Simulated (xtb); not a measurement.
Relaxation of FH5O2Si2 (intended: SMILES O[Si](O)(F)[SiH3]; positions of O3 and Si5 exchanged). Method: GFN2-xTB in xtb.

```bash
xtb start.xyz --gfn 2 --chrg 0 --uhf 0 --ohess vtight --cycles 600 --iterations 500
```

```xyz
10

O      1.426353    -0.390406     1.402410
Si     0.275123    -0.829232     0.206632
O     -0.164474     0.933765    -1.094476
F      0.900870    -2.076041    -0.740207
Si    -1.170714    -1.361174     0.964500
H      0.998719     0.347346     1.906083
H     -1.483729    -0.580600     1.487505
H     -1.147561     0.551654    -2.118843
H      1.075807     1.382750    -1.743915
H     -0.710330     2.021856    -0.269784
```

Output:

```
   -------------------------------------------------
          |                Calculation Setup                |
           -------------------------------------------------

          program call               : xtb start.xyz --gfn 2 --chrg 0 --uhf 0 --ohess vtight --cycles 600 --iterations 500
          coordinate file            : start.xyz


molecular fragmentation (1/2 indicates fragments):
1111111222
# atoms in fragment 1/2:     7     3
 fragment masses (1/2) :      109.18        3.02
CMA distance (Bohr)    :   5.165
constraining FC (au)   :  0.0500

           -------------------------------------------------
          |                 G F N 2 - x T B                 |
           -------------------------------------------------

        Reference                      10.1021/acs.jctc.8b01176
      * Hamiltonian:
        H0-scaling (s, p, d)           1.850000    2.230000    2.230000
        zeta-weighting                 0.500000
      * Dispersion:
        s8                             2.700000
        a1                             0.520000
        a2                             5.000000
        s9                             5.000000
      * Repulsion:
        kExp                           1.500000    1.000000
        rExp                           1.000000
      * Coulomb:
        alpha                          2.000000
        third order                    shell-resolved
        anisotropic                    true
        a3                             3.000000
        a5                             4.000000
        cn-shift                       1.200000
        cn-exp                         4.000000
        max-rad                        5.000000


          ...................................................
          :                      SETUP                      :
          :.................................................:
          :  # basis functions                  37          :
          :  # atomic orbitals                  35          :
          :  # shells                           17          :
          :  # electrons                        32          :
          :  max. iterations                   500          :
          :  Hamiltonian                  GFN2-xTB          :
          :  restarted?                      false          :
          :  GBSA solvation                  false          :
          :  PC potential                    false          :
          :  electronic temp.          300.0000000     K    :
          :  accuracy                    1.0000000          :
          :  -> integral cutoff          0.2500000E+02      :
          :  -> integral neglect         0.1000000E-07      :
          :  -> SCF convergence          0.1000000E-05 Eh   :
          :  -> wf. convergence          0.1000000E-03 e    :
          :  Broyden damping             0.4000000          :
          :  net charge                          0          :
          :  unpaired electrons                  0          :
          ...................................................

 iter      E             dE          RMSdq      gap      omega  full diag
   1    -18.6819214 -0.186819E+02  0.103E+01    0.45       0.0  T
   2    -18.6794765  0.244486E-02  0.489E+00    0.34       1.0  T
   3    -18.6655687  0.139078E-01  0.703E+00    1.12       1.0  T
   4    -18.7030685 -0.374998E-01  0.507E+00    1.04       1.0  T
   5    -18.7255188 -0.224503E-01  0.295E+00    0.77       1.0  T
   6    -18.7409074 -0.153886E-01  0.147E+00    0.60       1.0  T
   7    -18.7409286 -0.211788E-04  0.824E-01    0.57       1.0  T
   8    -18.7433552 -0.242663E-02  0.226E-01    0.54       1.0  T
   9    -18.7433461  0.908891E-05  0.230E-01    0.52       1.0  T
  10    -18.7434722 -0.126155E-03  0.580E-02    0.53       1.0  T
  11    -18.7434797 -0.745543E-05  0.220E-02    0.53       1.4  T
  12    -18.7434804 -0.714961E-06  0.119E-02    0.53       2.7  T
  13    -18.7434805 -0.579888E-07  0.920E-03    0.53       3.4  T
  14    -18.7434805 -0.664178E-07  0.658E-03    0.53       4.8  T
  15    -18.7434806 -0.955020E-07  0.110E-03    0.53      28.7  T
  16    -18.7434806  0.516170E-08  0.151E-03    0.53      21.0  T
  17    -18.7434806 -0.710727E-08  0.130E-04    0.53     243.8  T
  18    -18.7434806  0.360139E-10  0.185E-04    0.53     170.9  T

   *** convergence criteria satisfied after 18 iterations ***

         #    Occupation            Energy/Eh            Energy/eV
      -------------------------------------------------------------
         1        2.0000           -0.8651707             -23.5425
       ...           ...                  ...                  ...
        10        2.0000           -0.5063542             -13.7786
        11        2.0000           -0.4935005             -13.4288
        12        2.0000           -0.4892780             -13.3139
        13        2.0000           -0.4852306             -13.2038
        14        2.0000           -0.4303596             -11.7107
[...]
     6   1 H    0.926 --     1 O    0.910
     7   1 H    0.986 --     5 Si   0.941
     8   1 H    0.906 --     3 O    0.903
     9   1 H    0.896 --     3 O    0.886
    10   1 H    0.992 --     2 Si   0.871
 ---------------------------------------------------------------------------

Topologies differ in total number of bonds
Writing topology from bond orders to xtbtopo.mol

molecular dipole:
                 x           y           z       tot (Debye)
 q only:       -0.337       0.064      -1.084
   full:       -0.347       0.238      -0.217       1.204
molecular quadrupole (traceless):
                xx          xy          yy          xz          yz          zz
 q only:       -1.340      -3.123      -0.960       1.678      -4.427       2.300
  q+dip:       -1.557      -3.062       0.001       4.641      -5.324       1.556
   full:        1.523      -5.077      -0.291       6.151      -2.985      -1.232

           -------------------------------------------------
          |                Geometry Summary                 |
           -------------------------------------------------

      molecular mass/u    :      112.2079142
   center of mass at/Å    :        0.2492464       0.0040155      -0.0219429
  moments of inertia/u·Å² :        0.1218933E+03   0.2321905E+03   0.3203591E+03
Molecule has no symmetry elements
It seems to be the C1 point group
rotational constants/cm⁻¹ :        0.1382983E+00   0.7260259E-01   0.5262105E-01

 * 7 selected distances

     #   Z          #   Z                                           value/Å
     1   8 O        2  14 Si                                      1.6396546
     2  14 Si       5  14 Si                                      2.2658765 (max)
     1   8 O        6   1 H                                       0.9520923 (min)
     5  14 Si       7   1 H                                       1.4950603
     3   8 O        8   1 H                                       0.9594786
     3   8 O        9   1 H                                       0.9639363
     2  14 Si      10   1 H                                       1.4758109

 * 4 distinct bonds (by element types)

   Z      Z             #   av. dist./Å        max./Å        min./Å
   1 H    8 O           3     0.9585024     0.9639363     0.9520923
   1 H   14 Si          2     1.4854356     1.4950603     1.4758109
   8 O   14 Si          1     1.6396546     1.6396546     1.6396546
  14 Si  14 Si          1     2.2658765     2.2658765     2.2658765

           -------------------------------------------------
          |               Frequency Printout                |
           -------------------------------------------------
 projected vibrational frequencies (cm⁻¹)
eigval :       -0.00    -0.00    -0.00    -0.00     0.00     0.00
eigval :       61.80   129.84   163.67   191.52   194.41   216.30
eigval :      249.98   335.68   395.93   436.23   510.61   562.55
eigval :      602.07   636.47   721.47   767.33   829.45   865.18
eigval :     1494.49  1998.41  2113.29  3539.19  3625.67  3684.87
 reduced masses (amu)
   1: 18.27   2: 20.55   3: 20.61   4: 20.81   5: 17.55   6: 23.63   7: 16.81   8: 16.06
   9: 18.01  10: 15.24  11: 16.52  12: 10.05  13: 16.19  14:  5.79  15:  2.49  16:  3.59
  17: 13.26  18: 12.45  19:  4.98  20: 21.40  21:  4.65  22:  2.24  23: 15.62  24:  8.39
  25:  2.13  26:  1.90  27:  1.85  28:  1.88  29:  1.82  30:  1.88
 IR intensities (km·mol⁻¹)
   1:  0.14   2:  0.05   3:  0.05   4:  0.01   5:  0.25   6:  0.07   7:  6.74   8:  0.63
   9:  2.81  10: 63.10  11: 49.56  12:  8.93  13:  5.25  14:111.43  15: 59.51  16: 25.31
  17:239.75  18:210.72  19: 87.70  20:169.30  21:339.58  22: 61.46  23:242.08  24: 91.10
  25:116.39  26:560.05  27:469.92  28: 77.15  29: 44.44  30:  5.07
 Raman intensities (Ä⁴*amu⁻¹)
   1:  0.00   2:  0.00   3:  0.00   4:  0.00   5:  0.00   6:  0.00   7:  0.00   8:  0.00
   9:  0.00  10:  0.00  11:  0.00  12:  0.00  13:  0.00  14:  0.00  15:  0.00  16:  0.00
  17:  0.00  18:  0.00  19:  0.00  20:  0.00  21:  0.00  22:  0.00  23:  0.00  24:  0.00
  25:  0.00  26:  0.00  27:  0.00  28:  0.00  29:  0.00  30:  0.00
 output can be read by thermo (or use thermo option).
 writing <g98.out> molden fake output.
 recommended (thermochemical) frequency scaling factor: 1.0
           -------------------------------------------------
          |             Thermodynamic Functions             |
           -------------------------------------------------

c1  symmetry found (for desy threshold:  0.10E+00) used in thermo

          ...................................................
          :                      SETUP                      :
          :.................................................:
          :  # frequencies                          24      :
          :  # imaginary freq.                       0      :
          :  linear?                             false      :
          :  only rotor calc.                    false      :
          :  symmetry                               c1      :
          :  rotational number                       1      :
          :  scaling factor                  1.0000000      :
          :  rotor cutoff                   50.0000000 cm⁻¹ :
          :  imag. cutoff                  -20.0000000 cm⁻¹ :
          :.................................................:

    mode    ω/cm⁻¹     T·S(HO)/kcal·mol⁻¹    T·S(FR)/kcal·mol⁻¹   T·S(vib)
   ------------------------------------------------------------------------
       1     61.80    -1.31154 ( 70.00%)    -0.99343 ( 30.00%)    -1.21612
       2    129.84    -0.87905 ( 97.85%)    -0.77367 (  2.15%)    -0.87678
       3    163.67    -0.74744 ( 99.14%)    -0.70512 (  0.86%)    -0.74708
       4    191.52    -0.65982 ( 99.54%)    -0.65859 (  0.46%)    -0.65981
       5    194.41    -0.65155 ( 99.56%)    -0.65415 (  0.44%)    -0.65157
       6    216.30    -0.59328 ( 99.72%)    -0.62256 (  0.28%)    -0.59337
       7    249.98    -0.51601 ( 99.84%)    -0.57970 (  0.16%)    -0.51612
   ------------------------------------------------------------------------

   temp. (K)  partition function   enthalpy   heat capacity  entropy
                                   cal/mol     cal/K/mol   cal/K/mol   J/K/mol
 298.15  VIB   217.                 3934.676     24.268     23.560
         ROT  0.230E+06              888.752      2.981     27.515
         INT  0.499E+08             4823.429     27.249     51.075
         TR   0.115E+28             1481.254      4.968     40.043
         TOT                        6304.6825    32.2175    91.1181   381.2383

       T/K    H(0)-H(T)+PV         H(T)/Eh          T*S/Eh         G(T)/Eh
   ------------------------------------------------------------------------
    298.15    0.100472E-01    0.654668E-01    0.432932E-01    0.221736E-01
   ------------------------------------------------------------------------

         :::::::::::::::::::::::::::::::::::::::::::::::::::::
         ::                  THERMODYNAMIC                  ::
         :::::::::::::::::::::::::::::::::::::::::::::::::::::
         :: total free energy         -18.909487935239 Eh   ::
         ::.................................................::
         :: total energy              -18.931661575678 Eh   ::
         :: zero point energy           0.055419660960 Eh   ::
         :: G(RRHO) w/o ZPVE           -0.033246020521 Eh   ::
         :: G(RRHO) contrib.            0.022173640439 Eh   ::
         :::::::::::::::::::::::::::::::::::::::::::::::::::::

optimized geometry written to: xtbopt.xyz


           -------------------------------------------------
          | TOTAL ENERGY              -18.931661575678 Eh   |
          | TOTAL ENTHALPY            -18.866194763567 Eh   |
          | TOTAL FREE ENERGY         -18.909487935239 Eh   |
          | GRADIENT NORM               0.000229231864 Eh/α |
          | HOMO-LUMO GAP               2.466358633681 eV   |
           -------------------------------------------------
```

The run did not converge; its last values are not results. Cause: the optimiser ran out of steps.
